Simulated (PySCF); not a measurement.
This PySCF input asks for the NMR shieldings of `C#[C][Ge@@H]1[Se]CC[N]1C`, C5H9GeNSe; the geometry comes from GFN2-xTB.

```python
import basis_set_exchange as bse
import numpy as np
from pyscf import gto, dft
from pyscf.prop import nmr

atoms = """
C     3.524697    0.906853    0.530118
C     2.362119    0.800888    0.819556
Ge    0.526956    0.519488    1.280623
Se   -0.053997   -1.516723    2.245987
C    -0.781369   -2.042043    0.475346
C    -1.355041   -0.837403   -0.241490
N    -0.360243    0.212441   -0.309916
C    -0.716205    1.311443   -1.178053
H     4.539774    1.022894    0.273783
H     0.093222    1.751621    2.083657
H     0.047015   -2.467785   -0.091314
H    -1.538294   -2.805011    0.650466
H    -1.617777   -1.136841   -1.264092
H    -2.282393   -0.505586    0.254547
H    -1.644611    1.811513   -0.873051
H    -0.844453    0.946494   -2.201130
H     0.093602    2.039786   -1.168048
"""
names = dict.fromkeys(["C", "Ge", "Se", "N", "H"], "pcSseg-1")
basis = {el: gto.basis.parse(bse.get_basis(n, elements=[el], fmt="nwchem")) for el, n in names.items()}
mol = gto.M(atom=atoms, basis=basis, charge=0, verbose=0)
mf = dft.RKS(mol, xc="PBE0")
mf.grids.level = 2
mf.grids.alignment = dft.numint.BLKSIZE   # the property module wants whole blocks of grid points
mf.conv_tol = 1e-9
mf.kernel()

calc = nmr.RKS(mf)   # GIAO
C = mf.mo_coeff
Co = C[:, mf.mo_occ > 0]
resp = mf.gen_response(singlet=True, hermi=2)
def vind(x):   # induced exchange potential for any number of trial vectors
    d = np.einsum("pi,xij,qj->xpq", C, 2 * x.reshape(-1, C.shape[1], Co.shape[1]), Co, optimize=True)
    return np.einsum("xpq,pi,qj->xij", resp(d - d.transpose(0, 2, 1)), C, Co, optimize=True).ravel()
mo1, _ = nmr.rhf.solve_mo1(calc, with_cphf=vind)
sigma = calc.kernel(mo1)
for i, s in enumerate(sigma):   # ppm
    print("%2d %-2s %9.2f" % (i, mol.atom_pure_symbol(i), np.trace(s) / 3))
```

Problem. What does it print?

Solution. 
```
 0 C      86.23
 1 C      95.29
 2 Ge   1343.10
 3 Se   1900.34
 4 C     150.54
 5 C     127.23
 6 N     213.93
 7 C     147.58
 8 H      29.81
 9 H      25.78
10 H      28.39
11 H      29.05
12 H      28.72
13 H      28.98
14 H      29.03
15 H      28.76
16 H      28.52
```

These numbers come from an equivalent density-fitted implementation of the same equations, which agrees with the script to about 0.01 ppm for H and up to a few tenths of a ppm for heavy atoms, so last digits may differ.

Relativistic effects, spin–orbit coupling among them, are left out; they matter for Ge, Se and for the light atoms bonded to it.

Size and cost of the density-fitted run: 229 basis functions, 84 s wall time on 1 thread of an Arm Neoverse V1, shared host; peak memory 1.1 GiB.
